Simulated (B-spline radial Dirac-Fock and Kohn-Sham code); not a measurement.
**Cf³⁺: non-radiative channels of the N6 vacancy**

System: Cf³⁺, configuration [Rn] 5f9.

Input of the calculation (task.json; shells as n, l, electrons):

```json
{"items": [{
  "Z": 98,
  "q": 3,
  "cfg": [[1, 0, 2], [2, 0, 2], [2, 1, 6], [3, 0, 2], [3, 1, 6], [3, 2, 10], [4, 0, 2], [4, 1, 6], [4, 2, 10], [4, 3, 14], [5, 0, 2], [5, 1, 6], [5, 2, 10], [5, 3, 9], [6, 0, 2], [6, 1, 6]],
  "A": 251,
  "rrms": 5.8435,
  "do": ["binding", "quiet", "decay"],
  "holes": ["K", "L1", "L2", "L3", "M1", "M2", "M3", "M4", "M5", "N1", "N2", "N3", "N4", "N5", "N6", "N7"]
}]}
```

Command: `python xray_run.py task.json out`

The computed values come from a radial B-spline solver: one-electron (LDA, Dirac) transition rates at Dirac-Fock energies. Kinetic energies are configuration averages from the vacuum level; the two-hole energies are estimated from single-hole states.

```
transition  kinetic energy (eV)  width (meV)  share (%)
   N6-O2O5                10.32         17.2        2.8
   N6-O1O6                59.78         48.5        7.8
   N6-O1O7                61.64         9.31        1.5
   N6-O3O4                81.62         40.5        6.6
   N6-O2P1                85.73         6.07        1.0
   N6-O3O5                95.78         31.1        5.0
   N6-O2P2                113.1         3.47        0.6
   N6-O2P3                128.6         5.61        0.9
   N6-O2O6                139.5         46.5        7.5
   N6-O2O7                141.0         9.79        1.6
   N6-O4O4                200.7         4.49        0.7
   N6-O4O5                213.1         10.4        1.7
   N6-O3O6                222.7         71.8       11.6
   N6-O3O7                224.7         3.84        0.6
   N6-O5O5                226.1         2.68        0.4
   N6-O4P2                314.8         3.24        0.5
   N6-O4O6                342.4         64.7       10.5
   N6-O4O7                343.4         7.90        1.3
   N6-O5O6                354.3         96.1       15.5
   N6-O6P1                427.0         8.50        1.4
   N6-O6P2                454.1         7.77        1.3
   N6-O6P3                469.5         11.0        1.8
   N6-O6O6                481.5         32.9        5.3
   N6-O6O7                483.3         53.9        8.7
```

The listed channels hold 97 % of the non-radiative rate. Summed by principal shells, of 0.619 eV in all: NOO 89.7 %, NOP 10.2 %.
